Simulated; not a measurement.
Abstraction of Cl: CHClF2 + Si2H3Cl2 → CHF2 + Si2H3Cl3

Species: CHClF2 (difluorochloromethane) `FC(F)Cl`, singlet; Si2H3Cl2 `Cl[SiH][SiH2]Cl`, doublet; CHF2 (difluoromethyl radical) `F[CH]F`, doublet; Si2H3Cl3 `Cl[SiH2][SiH](Cl)Cl`, singlet. A radical takes Cl: the energy is the difference in strength between the C–Cl bond broken and the Si–Cl bond made.

Shapes, held fixed at every level: PBE0-D4/def2-TZVP. Flexible molecules stand in one conformer, not always the lowest. Programs: an electronic-structure code. The zero-point and thermal change to 298 K, harmonic and unscaled (PBE0-D4/def2-TZVP), is -1.9 kJ/mol.

| level | kind | ΔH(298 K) (kJ/mol) | less CCSD(T)/CBS estimate |
| --- | --- | --- | --- |
| r2SCAN-D4/def2-TZVPP | meta-GGA | -88.4 | +1.7 |
| B3LYP-D4/def2-TZVPP | global hybrid | -90.3 | -0.2 |
| BHLYP-D4/def2-TZVPP | global hybrid | -101.9 | -11.8 |
| r2SCAN0-D4/def2-TZVPP | global hybrid | -94.2 | -4.1 |
| B2PLYP/def2-TZVPP | double hybrid | -89.8 | +0.3 |
| CCSD/def2-TZVPP | coupled cluster or CI | -90.0 | +0.1 |
| CCSD(T)/CBS estimate | coupled cluster or CI | -90.1 | 0.0 |

The highest level, CCSD(T)/CBS estimate, gives ΔH(298 K) = -90.1 kJ/mol; the levels span -101.9 to -88.4. The column of differences is taken from that level and isn't an error. No measured value is set beside it here. Open shells run unrestricted. The CBS estimate extrapolates MP2 from def2-TZVPP and def2-QZVPP and adds CCSD(T) − MP2 in the triple-zeta set, cores frozen.

Timing: 28 of the runs behind this (inputs of 4 to 8 atoms) took 1.6 to 85 s of wall time each (median 3.5 s), on 2 to 4 threads of Intel Xeon Platinum 8581C (where recorded). Of these: BHLYP-D4/def2-TZVPP single point (4 runs), 1.7 to 3.4 s each; PBE0-D4/def2-TZVP vibrational analysis (4 runs), 28 to 85 s each. The times give a sense of scale, and aren't a controlled comparison. Some hosts were shared, and the program was a development build.
